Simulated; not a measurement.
A set of 12 reactions (redistribution), with CCSD(T)/CBS values in kJ/mol:

| reaction | ΔE |
| --- | --- |
| `[NH2][Ga]([F])[O][SiH3]` + `[GeH3][C]1=CC1` → `[NH2][Ga]([F])[GeH3]` + `[SiH3]OC1=CC1` | 99.7 |
| `[F][InH][SiH3]` + `OB(O)CI` → `[F][InH][CH2]I` + `OB(O)[SiH3]` | 74.2 |
| `[CH3][SnH]([CH3])[SiH3]` + `CO[SiH](Br)O[SiH3]` → `[CH3][SnH]([CH3])[CH3]` + `[SiH3]O[SiH](Br)O[SiH3]` | -161.8 |
| `OB1O[SiH2]1` + `C[CH2][AlH][Br]` → `C[SiH]1OB1O` + `[CH3][AlH][Br]` | -64.9 |
| `[GaH2][SeH]` + `N[SiH]([SiH3])Cl` → `N[SiH]([SiH3])[SeH]` + `[Cl][GaH2]` | 31.2 |
| `BC[SiH](N)Cl` + `[SiH3][Zn][Cl]` → `[BH2][Zn][SiH3]` + `N[SiH](Cl)CCl` | 277.4 |
| `CO[SiH](S)Cl` + `[SiH3]S` → `CO[SiH2]Cl` + `S[SiH2]S` | 1.0 |
| `[F][GeH2][SH]` + `[Cl][SnH2][GeH3]` → `[F][GeH]([SH])[Cl]` + `[GeH3][SnH3]` | 20.8 |
| `CBCC` + `O[BH][AlH2]` → `CC[BH][AlH2]` + `CBO` | -11.8 |
| `[AlH2][SiH2][ZnH]` + `CB(C)O[SiH3]` → `C[B](C)[ZnH]` + `[AlH2][SiH2]O[SiH3]` | 121.8 |
| `[NH2][GeH2][SiH2]O` + `NB1CO1` → `[NH2][GeH2][SiH](N)O` + `B1CO1` | 36.6 |
| `[BH2][GaH][OH]` + `B/C=C/[SiH3]` → `[BH2][GaH][SiH3]` + `B/C=C/O` | 71.6 |

Program: an electronic-structure code. Geometries: PBE0-D4/def2-TZVP. ΔE: electronic, gas phase. CCSD(T)/CBS adds triple-zeta CCSD(T) − MP2 to the extrapolated MP2 energy (def2 sets, frozen cores). This one scheme is used for every species. Double bonds are as drawn, so ΔE can hold a change between cis and trans. DFT in def2-TZVPP. B3LYP here is the variant with VWN-RPA as its local correlation; programs differ in this. Elements past krypton have def2 core potentials. For Br, Ga, Ge, I, In, Se, Sn outer-core shells are correlated without core-valence functions, which leaves a few kJ/mol of doubt a bond. Scalar relativity is left out up to krypton. Each species was taken in one conformer, which may not be the lowest.

(1) Give the mean, mean absolute and largest difference (level minus CCSD(T)/CBS, kJ/mol) for: PBE-D4, r2SCAN-D4, PBE0-D4, ωB97M-V, r2SCAN, B3LYP, MP2/def2-TZVPP, SCS-MP2/def2-TZVPP, CCSD/def2-TZVPP, CCSD(T)/def2-TZVPP, MP2/def2-QZVPP, SCS-MP2/def2-QZVPP, HF/CBS(def2), CCSD/CBS(def2). (An estimate is asked.)

The largest T1 diagnostic in the set is 0.016, for `B1CO1` (customary mark 0.02).

CCSD(T)/CBS is a level of theory with its own doubt, and the functionals carry their triple-zeta basis error, so these figures describe this set and don't rank the functionals.

Answers

(1) The calculation gave: 
| level | mean | mean absolute | largest |
| --- | --- | --- | --- |
| PBE-D4 | -2.7 | 13.4 | -38.6 |
| r2SCAN-D4 | -0.7 | 8.5 | -26.0 |
| PBE0-D4 | -1.1 | 10.8 | -32.6 |
| ωB97M-V | -1.0 | 5.0 | -12.2 |
| r2SCAN | -0.7 | 8.6 | -26.3 |
| B3LYP | -0.9 | 7.1 | -20.1 |
| MP2/def2-TZVPP | 0.7 | 3.8 | 13.0 |
| SCS-MP2/def2-TZVPP | 0.6 | 4.5 | 14.9 |
| CCSD/def2-TZVPP | 0.2 | 2.5 | -8.3 |
| CCSD(T)/def2-TZVPP | -0.1 | 3.0 | -9.9 |
| MP2/def2-QZVPP | 0.8 | 3.9 | 11.0 |
| SCS-MP2/def2-QZVPP | 0.8 | 4.5 | 14.0 |
| HF/CBS(def2) | 3.0 | 7.2 | 19.0 |
| CCSD/CBS(def2) | 0.4 | 1.4 | 3.3 |

Wall-clock times of runs on species here (4 to 14 atoms): PBE-D4/def2-TZVPP single point (48 runs), 0.5 to 8 s each on 2 to 4 threads, plus one NVIDIA H100 GPU for 4 of the runs; r2SCAN-D4/def2-TZVPP single point (48 runs), 1.2 to 9.5 s each on 2 to 4 threads, plus one NVIDIA H100 GPU for 4 of the runs; wB97M-V/def2-TZVPP single point (48 runs), 2.2 to 23 s each on 2 to 4 threads, plus one NVIDIA H100 GPU for 4 of the runs; CCSD(T)/def2-QZVPP single point (3 runs), 7.5 to 14 s each on 2 to 4 threads, plus one NVIDIA H100 GPU for 2 of the runs; PBE0-D4/def2-TZVP relaxation (48 runs), 2.7 s to 5 min each on 2 to 4 threads, plus one NVIDIA H100 GPU for 5 of the runs; PBE0-D4/def2-TZVP vibrational analysis (37 runs), 6 s to 5.7 min each on 2 to 4 threads, plus one NVIDIA H100 GPU for one of the runs. They ran on various AMD EPYC, Arm Neoverse and Intel Xeon processors (where recorded). Some hosts and some GPUs were shared, and the program was a development build.
